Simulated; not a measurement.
Input (SVWN5/def2-TZVP):

Input:
```yaml
crystal:
  periodic: [false, false, false]
  atoms:
    - {symbol: Mn, position_ang: [-0.00000000, -0.00000000, -0.06738732]}
    - {symbol: H, position_ang: [0.00000000, 0.00000000, 1.68468303]}
basis:
  gaussian:
    orbitals: def2-TZVP
hamiltonian:
  xc: {name: SVWN5}
magnetization: {spin_polarized: true, initial_magnetization: 6}
relax: {f_tol: 0.003, max_steps: 100}
```

Output:

```
Functional definition: SVWN5
integrals: 0.01 GiB planned
486 factors; their error is unknown
mean field: 0.12 GiB planned
mean field evaluation 1: about -31266.6224 eV, gradient 3.5e1 eV
mean field evaluation 2: about -31241.1715 eV, gradient 1.0e2 eV
mean field evaluation 4: about -31270.1111 eV, gradient 2.6e0 eV
mean field evaluation 8: about -31270.1351 eV, gradient 3.9e-2 eV
mean field -31270.13507522 eV, -1149.1562683556 hartree, gradient 1.8e-5 eV, S^2 12.003426; 0 other end points of the search recorded, 0 dependent functions left out
the calculation of the forces begins
reference -31270.13510775 eV, -1149.1562695510 hartree; 16, 10 occupied and 35, 41 virtual orbitals, 486 factors
relax step   1: F+E_penalty+E_count = -31270.13507522 eV  Δ(F+E_penalty+E_count) = +0.000e0 eV  max|allowed force component| = 3.443e-1 eV/Å  Δτ_max = 0.0000 Å  (25 SCF iters, accepted)
these checks for a lower state are left out or cut short: starts, cluster_reference, orbital_swaps, neighbouring_geometries, increment
integrals: 0.01 GiB planned
486 factors; their error is unknown
mean field: 0.12 GiB planned
mean field evaluation 16: about -31270.1433 eV, gradient 7.3e-1 eV
mean field -31270.14289575 eV, -1149.1565557546 hartree, gradient 6.6e-5 eV, S^2 12.003446; 0 other end points of the search recorded, 0 dependent functions left out
the calculation of the forces begins
reference -31270.14292841 eV, -1149.1565569548 hartree; 16, 10 occupied and 35, 41 virtual orbitals, 486 factors
relax step   2: F+E_penalty+E_count = -31270.14289575 eV  Δ(F+E_penalty+E_count) = -7.821e-3 eV  max|allowed force component| = 2.638e-2 eV/Å  Δτ_max = 0.0237 Å  (25 SCF iters, accepted)
these checks for a lower state are left out or cut short: starts, cluster_reference, orbital_swaps, neighbouring_geometries, increment
integrals: 0.01 GiB planned
486 factors; their error is unknown
mean field: 0.12 GiB planned
mean field -31270.14293639 eV, -1149.1565572482 hartree, gradient 5.8e-5 eV, S^2 12.003444; 0 other end points of the search recorded, 0 dependent functions left out
the calculation of the forces begins
reference -31270.14296904 eV, -1149.1565584481 hartree; 16, 10 occupied and 35, 41 virtual orbitals, 486 factors
relax step   3: F+E_penalty+E_count = -31270.14293639 eV  Δ(F+E_penalty+E_count) = -4.064e-5 eV  max|allowed force component| = 5.301e-4 eV/Å  Δτ_max = 0.0015 Å  (19 SCF iters, accepted)
integrals: 0.01 GiB planned
486 factors; their error is unknown
mean field: 0.12 GiB planned
mean field evaluation 32: about -31270.1181 eV, gradient 2.6e0 eV
mean field -31270.14293639 eV, -1149.1565572482 hartree, gradient 5.8e-5 eV, S^2 12.003444; 1 other end points of the search recorded, 0 dependent functions left out
the calculation of the forces begins
reference -31270.14296904 eV, -1149.1565584481 hartree; 16, 10 occupied and 35, 41 virtual orbitals, 486 factors
Total energy: -31270.14296904 eV, -1149.1565584481 hartree
Atom 0 at     0.000000     0.000000    -0.045189 Å, force     0.000000     0.000000    -0.000530 eV/Å
Atom 1 at    -0.000000    -0.000000     1.662485 Å, force    -0.000000    -0.000000     0.000530 eV/Å
Dipole moment:    -0.000000     0.000000    -0.209009 e Å
```

The spin state was set by rule; other spins were not relaxed.
